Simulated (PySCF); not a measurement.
**`C1[C@@H]([C@@H](F)[SiH3])[SiH2]C1`, C4H11FSi2**

Geometry:
| atom | x (Å) | y (Å) | z (Å) |
| --- | --- | --- | --- |
| F1 | 0.926 | 1.590 | 0.812 |
| C2 | 1.182 | 0.654 | -0.197 |
| Si3 | 2.699 | -0.385 | 0.347 |
| C4 | -0.072 | -0.159 | -0.447 |
| C5 | -1.283 | 0.637 | -0.984 |
| C6 | -2.402 | 0.019 | -0.125 |
| Si7 | -1.113 | -0.762 | 1.051 |
| H8 | 1.418 | 1.264 | -1.081 |
| H9 | 2.289 | -1.227 | 1.470 |
| H10 | 3.765 | 0.534 | 0.736 |
| H11 | 3.103 | -1.200 | -0.800 |
| H12 | 0.195 | -0.967 | -1.133 |
| H13 | -1.165 | 1.696 | -0.753 |
| H14 | -1.438 | 0.539 | -2.059 |
| H15 | -2.983 | -0.712 | -0.685 |
| H16 | -3.100 | 0.748 | 0.279 |
| H17 | -0.877 | -0.050 | 2.302 |
| H18 | -1.155 | -2.211 | 1.255 |

Theory: TDDFT CAM-B3LYP/def2-SVPD circular dichroism and optical rotation, one conformer, gas phase in PySCF. Geometry: GFN2-xTB.

The molecule is flexible and this is one conformer; a measurement averages over conformers.

Stereocentres: C2 S, C4 S.

(1) What is the specific rotation at 633, 589.3, 546, 436, 405, 365, 355 nm?

(2) And for the mirror image at 589.3 nm?

(3) What is the molar rotation [Φ] = [α]·M/100 of the geometry above at 589.3 nm?

Results:

(1) [α] in deg dm⁻¹ (g/mL)⁻¹:
```csv
λ (nm),origin-invariant length gauge,modified velocity gauge,length gauge (centre of mass),isotropic polarisability (au)
633,+149.3,+150.7,+149.2,101.2
589.3,+175.5,+177.1,+175.4,101.6
546,+209.3,+211.1,+209.1,102.1
436,+361.4,+363.6,+361.0,104.1
405,+437.5,+439.6,+437.0,105.1
365,+580.7,+582.5,+580.0,106.7
355,+628.4,+630.0,+627.7,107.2
```

(2) -175.5 deg dm⁻¹ (g/mL)⁻¹ (origin-invariant length gauge): the same size and the opposite sign.

(3) With M = 134.30 g/mol, +235.8 deg cm² dmol⁻¹ (origin-invariant length gauge).

The first excitation lies at 6.89 eV (180 nm) with R = +5.8 × 10⁻⁴⁰ esu² cm² (velocity form).

Timing: the PySCF run behind this (18 atoms in its input) took 69 s of wall time on one thread of AMD EPYC 9R45, with a peak memory of 1.1 GiB. The host was shared with other jobs.
